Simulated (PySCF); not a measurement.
**Levels of Ac⁸⁴⁺ from EOM-EA-GCCSD**

Reference: closed-shell Ac⁸⁵⁺, [He] 2s2; one electron is added. Calculated with PySCF 2.14, two-component X2C-1e with screened spin-orbit coupling, an even-tempered Gaussian basis (16 s from 20 bohr⁻², ratio 2.6; 14 p from 27 bohr⁻², ratio 2.6; 7 d from 27 bohr⁻², ratio 2.8; 4 f from 510 bohr⁻², ratio 2.8); frozen nothing; the 28 highest virtual spinors dropped; of the others 56 kept and the rest restored at second order. No Breit or QED terms. Binding energies in eV.

```json
{"level": "2p1/2", "Koopmans": "29194.8"}
{"level": "2p3/2", "Koopmans": "25697.2"}
```

**Question.** How does correlation move these levels?

**Answer.** 2p1/2: second order 29193.1, EOM-CCSD 29188.6; 2p3/2: second order 25698.6, EOM-CCSD 25698.5.

For comparison, the ionisation energy of Ac⁸⁴⁺ is 29160 ± 200 eV (theoretical estimate listed by NIST; NIST Atomic Spectra Database, ionization energies).

Only part of the computed levels is shown.
